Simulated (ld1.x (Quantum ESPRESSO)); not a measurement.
## Scattering properties, TM semilocal potential for Am

- Element: americium (Am)
- Generator: ld1.x (Quantum ESPRESSO) 7.5
- Type: norm-conserving Troullier–Martins (semilocal form)
- Functional: LDA (PZ)
- Relativity: scalar-relativistic
- Frozen core: [Xe] 4f14
- Valence charge: 27
- Reference configuration: 5d10 5f7 6s2 6p6 6d0 7s1.5 7p0 (charge +0.5)
- Partial waves: 6s (bound): rc 1.55 bohr; 6p (bound): rc 1.95 bohr; 5f (bound): rc 1.70 bohr; 5d (bound): rc 1.35 bohr
- Local potential: the d channel
- Core correction: a·sin(br)/r model core, default radius (core density twice the valence density)

Occupied shells without a wave of their own: 7s. They enter only through the test configuration that unscreens the potential, and ld1.x also counts them in the model core charge.

The phase is arctan(r·u′/u) with u = r·R(r), unwrapped; energies in Ry, scanned from -10 to 5 Ry. A pole is an energy at which the radial function vanishes at the test radius. The pseudo phase is shifted by a multiple of π to meet the all-electron one at the reference energy, and phase errors are pseudo minus all-electron; the curves can meet again beyond the range given. Levels narrower than the energy grid can be missing from the lists of poles.

Question: For each channel, where are the poles, and over which energies does the pseudopotential scatter like the atom?

Answer:

```tsv
channel	radius (bohr)	reference energy (Ry)	poles, all-electron	poles, pseudo	unbroken range about the reference energy with phases within 0.05 rad	phase error 1 Ry above the reference energy (rad)
s	2.15	-3.98	-3.28	-3.29	below 0.9	-0.001
p	2.15	-1.92	-0.25	-0.29	below 2.7	-0.002
d	2.15	-8.40	-8.37, 3.65	-8.37, 3.45	below -0.4	-0.000
f	2.15	-0.42	0.06	0.07	below 2.7	+0.004
```

ld1.x takes every shell without a wave as core, so the model core holds the 7s electrons as well and exchange and correlation see them twice. This cancels in the reference configuration, but the file is broken for other ones, and its errors say nothing about a proper core correction.

Phases in the s channel:

| E (Ry) | all-electron | pseudo |
| --- | --- | --- |
| -10.00 | 1.395 | 1.394 |
| -9.52 | 1.387 | 1.387 |
| -9.04 | 1.379 | 1.379 |
| -8.56 | 1.370 | 1.369 |
| -8.08 | 1.358 | 1.358 |
| -7.60 | 1.344 | 1.344 |
| -7.12 | 1.326 | 1.326 |
| -6.64 | 1.302 | 1.301 |
| -6.16 | 1.266 | 1.266 |
| -5.68 | 1.208 | 1.207 |
| -5.20 | 1.088 | 1.087 |
| -4.72 | 0.694 | 0.690 |
| -4.24 | -0.839 | -0.840 |
| -3.76 | -1.419 | -1.419 |
| -3.28 | -1.571 | -1.572 |
| -2.80 | -1.645 | -1.646 |
| -2.32 | -1.693 | -1.695 |
| -1.84 | -1.731 | -1.734 |
| -1.36 | -1.767 | -1.772 |
| -0.88 | -1.804 | -1.812 |
| -0.40 | -1.847 | -1.858 |
| 0.08 | -1.899 | -1.917 |
| 0.56 | -1.969 | -2.000 |
| 1.04 | -2.070 | -2.129 |
| 1.52 | -2.232 | -2.356 |
| 2.00 | -2.520 | -2.792 |
| 2.48 | -3.026 | -3.458 |
| 2.96 | -3.629 | -3.974 |
| 3.44 | -4.032 | -4.245 |
| 3.92 | -4.254 | -4.393 |
| 4.40 | -4.383 | -4.484 |
| 4.88 | -4.466 | -4.546 |

The run behind this took 3.2 s of wall time on one thread (processor not recorded).
